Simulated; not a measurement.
Correlation energies from several functionals, in hartree. Species: Cd [Kr] 4d10 5s2; Hf4+ [Xe] 4f14; C5+ 1s1. Method: non-relativistic Kohn-Sham, PBE, spin-polarised, spherical densities, point nucleus; computed with a radial shooting solver on a logarithmic mesh with Libxc functionals. Every spin shell is full or empty, so the densities are truly spherical. Functionals are evaluated on that one density, not self-consistently.

functional	Cd	Hf4+	C5+
PW92	-4.5509	-7.1723	-0.042930
VWN5	-4.5708	-7.2024	-0.042858
PZ	-4.5491	-7.1766	-0.043184
PBE	-2.5342	-4.1588	-0.0061833
PBEsol	-2.8705	-4.6649	-0.0087103
LYP	-2.4248	-3.7321	0
PW91	-2.7373	-4.4735	-0.0085345
OP (B88)	-2.3502	-3.6659	0
r2SCAN	-2.5549	-4.2205	0
B95	-3.0775	-5.1871	0

Run times: 3 timed runs behind this took 0.05 to 0.25 s of wall time each, on one thread (processor not recorded).
